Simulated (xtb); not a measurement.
Input for xtb:
```
$ xtb mol.xyz --gfn 2 --uhf 1 --gbsa water --json

# file mol.xyz
9

C      1.23751548     0.19939039    -0.32137329
C      0.07136146    -0.37561144     0.36478766
N     -1.18022466     0.14452210    -0.15164343
H      2.22429519    -0.11624055    -0.04925947
H      1.10520449     0.90202772    -1.11776832
H      0.18451177    -0.22258751     1.46245244
H      0.04976662    -1.47072103     0.22913017
H     -1.18951019     1.15734169    -0.10872921
H     -1.96595694    -0.20414861     0.38519221
```

Problem. What total energy does GFN2-xTB with GBSA(water) in xtb give?

Solution. -10.1550 Eh

Problem. Give the dipole moment at the level GFN2-xTB with GBSA(water).

Solution. 1.73 D

Problem. Predict the partial charges in atom order from GFN2-xTB with GBSA(water).

Solution. C1 -0.13, C2 0.03, N3 -0.37, H4 0.03, H5 0.04, H6 0.03, H7 0.06, H8 0.16, H9 0.16
